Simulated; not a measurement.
```xyz
9

F     1.868   -0.408   -0.323
C     1.001    0.603   -0.712
O     0.073    0.847    0.254
Ge   -1.054   -0.470    0.737
H     1.601    1.505   -0.859
H     0.554    0.266   -1.658
H    -0.360   -1.396    1.742
H    -2.234    0.276    1.365
H    -1.449   -1.224   -0.546
```

Total charge 0; spin multiplicity 1.

Task: List the r2SCAN/def2-TZVPP orbital energies in eV. (Estimate.)

Result: The calculation gave: Occupied: -10834.83, -1349.90, -1199.96, -1199.94, -1199.94, -665.90, -516.09, -276.36, -168.12, -117.87, -117.78, -117.77, -31.61, -31.25, -31.10, -31.08, -31.02, -31.01, -26.76, -17.56, -14.79, -12.94, -12.91, -12.27, -9.63, -9.56, -9.26, -8.81, -7.89, -7.22. Lowest empty: -0.35, 0.48, 1.17, 1.32, 2.27, 2.70, 3.33, 4.11.
